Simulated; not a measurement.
Consider the redistribution: `C[CH]([SiH3])[GeH3]` + `B[SiH](O)OC` → `CO[SiH](O)[SiH3]` + `B[CH](C)[GeH3]`.

Computed with an electronic-structure code on PBE0-D4/def2-TZVP structures; ΔE is electronic, products minus reactants. CCSD(T)/CBS adds triple-zeta CCSD(T) − MP2 to the extrapolated MP2 energy (def2 sets, frozen cores). DFT in def2-TZVPP. B3LYP here is the variant with VWN-RPA as its local correlation; programs differ in this. For Ge outer-core shells are correlated without core-valence functions, which leaves a few kJ/mol of doubt a bond. Scalar relativity is left out up to krypton. One conformer a species, not always the lowest.

`C[CH]([SiH3])[GeH3]`:

Z-matrix (Å, degrees):
```
C
C 1 1.531
H 1 1.094 2 111.5
H 1 1.094 2 111.8 3 -120.3
H 1 1.094 2 111.4 3 119.7
Si 2 1.874 1 111.9 3 -57.9
Ge 2 1.966 1 110.9 3 177.1
H 2 1.097 1 109.9 3 60.8
H 6 1.489 2 109.9 1 -62.7
H 6 1.490 2 110.5 1 56.5
H 6 1.488 2 110.9 1 177.1
H 7 1.539 2 111.1 1 -176.2
H 7 1.540 2 109.7 1 63.1
H 7 1.541 2 109.2 1 -55.7
```

`B[SiH](O)OC`:

Cartesian coordinates in Å:
```
B -0.126 2.301 -0.015
Si -0.596 0.360 -0.253
O -0.789 -0.031 -1.846
O 0.664 -0.407 0.472
C 0.677 -1.769 0.834
H 0.781 2.776 -0.637
H -0.708 3.032 0.732
H -1.863 -0.125 0.356
H -0.107 0.268 -2.449
H -0.299 -2.096 1.210
H 1.419 -1.913 1.621
H 0.947 -2.396 -0.022
```

`CO[SiH](O)[SiH3]`:

Z-matrix (Å, degrees):
```
C
O 1 1.411
H 1 1.094 2 111.1
H 1 1.091 2 108.3 3 119.4
H 1 1.096 2 111.4 3 -121.2
Si 2 1.640 1 123.7 3 74.0
Si 6 2.343 2 104.5 1 172.0
O 6 1.649 2 113.1 1 -65.6
H 6 1.487 2 109.6 1 48.7
H 7 1.489 6 110.3 2 -174.4
H 7 1.490 6 109.8 2 66.7
H 7 1.487 6 111.2 2 -53.7
H 8 0.958 6 117.5 2 -68.9
```

`B[CH](C)[GeH3]`:

Cartesian coordinates in Å:
```
B 0.160 0.322 -1.511
C 0.534 -0.317 -0.184
C 1.266 0.477 0.886
Ge -1.421 -0.549 0.299
H -0.191 -0.359 -2.435
H 0.114 1.516 -1.618
H 0.861 -1.358 -0.242
H 0.878 1.496 0.957
H 2.328 0.554 0.635
H 1.197 0.022 1.877
H -1.862 -1.986 -0.003
H -2.342 0.424 -0.460
H -1.522 -0.242 1.801
```

Is it downhill or uphill in electronic energy at CCSD(T)/CBS, and by how much? (An estimate is asked.)

The program gave: Downhill: ΔE = -0.46 eV.

What do these levels give: PBE, PBE0, B3LYP, CCSD(T)/def2-TZVPP, HF/def2-QZVPP, MP2/CBS(def2)? (Best estimate.)

The program gave: PBE -0.64, PBE0 -0.58, B3LYP -0.52, CCSD(T)/def2-TZVPP -0.46, HF/def2-QZVPP -0.30, MP2/CBS(def2) -0.46 eV.

Largest T1 diagnostic among the species: 0.012.

In def2-TZVPP, CCSD(T) changes the Hartree–Fock value by −0.16 eV (the triples alone add −0.03 eV) and MP2 changes it by −0.16 eV. From PBE to PBE0 (25 % exact exchange), in def2-TZVPP and without D4, ΔE moves by +0.06 eV.

Wall times of runs on species here (12 to 14 atoms): PBE0-D4/def2-TZVPP single point (4 runs), 1.6 to 4.9 s each on 2 to 4 threads, plus one NVIDIA H100 GPU for one of the runs; MP2/def2-QZVPP single point (4 runs), 12 to 38 s each on 2 to 4 threads, plus one NVIDIA H100 GPU for one of the runs; PBE0-D4/def2-TZVP relaxation (4 runs), 32 to 70 s each on 2 to 4 threads, plus one NVIDIA H100 GPU for one of the runs; CCSD(T)/def2-TZVPP single point (4 runs), 14 s to 5.9 min each on 2 to 4 threads, plus one NVIDIA H100 GPU for one of the runs; PBE0-D4/def2-TZVP vibrational analysis, 4.1 min on 4 threads. They ran on various AMD EPYC, Arm Neoverse and Intel Xeon processors (where recorded). Some hosts and some GPUs were shared, so the times are rough. The program was a development build.
